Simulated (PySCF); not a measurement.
Species: Mo(NH3)(CO)5, C₅H₃MoNO₅ (singlet state).
Bonds: Mo1–N2, Mo1–C6, Mo1–C8, Mo1–C10, Mo1–C12, Mo1–C14, C6–O7, C8–O9, C10–O11, C12–O13, C14–O15. Hydrogens: H3, H4, H5 on N2.

Method used: PySCF, PBE0-D3(BJ)/def2-SVP geometry optimisation, gas phase, def2 core potentials past Kr.

Problem. How far are the bound atoms from Mo1?

Solution. 6 atoms: C6 1.975 Å, C12 2.041 Å, C8 2.042 Å, C10 2.042 Å, C14 2.042 Å, N2 2.326 Å. The nearest atom not counted as bound is H3, at 2.87 Å (others tie with it).

Problem. List the angles at Mo1.

Solution. 
```json
{"angle": "N2–Mo1–C6", "degrees": "179.6", "distance of the outer atoms (Å)": "4.30"}
{"angle": "C8–Mo1–C10", "degrees": "177.8", "distance of the outer atoms (Å)": "4.08"}
{"angle": "C12–Mo1–C14", "degrees": "177.6", "distance of the outer atoms (Å)": "4.08"}
{"angle": "N2–Mo1–C12", "degrees": "91.6", "distance of the outer atoms (Å)": "3.14"}
{"angle": "N2–Mo1–C8", "degrees": "91.3", "distance of the outer atoms (Å)": "3.13"}
{"angle": "N2–Mo1–C10", "degrees": "90.9", "distance of the outer atoms (Å)": "3.12"}
{"angle": "N2–Mo1–C14", "degrees": "90.7", "distance of the outer atoms (Å)": "3.12"}
{"angle": "C8–Mo1–C14", "degrees": "90.2", "distance of the outer atoms (Å)": "2.89"}
{"angle": "C10–Mo1–C14", "degrees": "90.0", "distance of the outer atoms (Å)": "2.89"}
{"angle": "C8–Mo1–C12", "degrees": "89.9", "distance of the outer atoms (Å)": "2.88"}
{"angle": "C10–Mo1–C12", "degrees": "89.8", "distance of the outer atoms (Å)": "2.88"}
{"angle": "C6–Mo1–C10", "degrees": "89.0", "distance of the outer atoms (Å)": "2.81"}
{"angle": "C6–Mo1–C14", "degrees": "88.9", "distance of the outer atoms (Å)": "2.81"}
{"angle": "C6–Mo1–C8", "degrees": "88.8", "distance of the outer atoms (Å)": "2.81"}
{"angle": "C6–Mo1–C12", "degrees": "88.8", "distance of the outer atoms (Å)": "2.81"}
```

Problem. What is the shape at Mo1?

Solution. Octahedral: the three widest angles are 179.6°, 177.8° and 177.6°, the others run from 88.8° to 91.6°. The Mo–C distances aren't all alike: 1.975 to 2.042 Å.

Problem. What are the other bond lengths?

Solution. C6–O7 1.151 Å; C8–O9 and 3 like bonds 1.146 Å. (A selection.)

Problem. Give some angles away from the centre.

Solution. Mo1–C6–O7 179.9°, Mo1–C8–O9 177.7°.

Point group: near Cs, missed by 0.19 Å at most; the miss may be what the optimiser left on a soft mode. Charge 0, singlet. Whether it is a minimum is left open (no frequencies).

Run time: the PBE0-D3(BJ)/def2-SVP geometry optimisation behind this (15 atoms in its input) took 4 min of wall time on one thread of Arm Neoverse V2, with a peak memory of 0.95 GiB. The host was shared, so the time is rough.
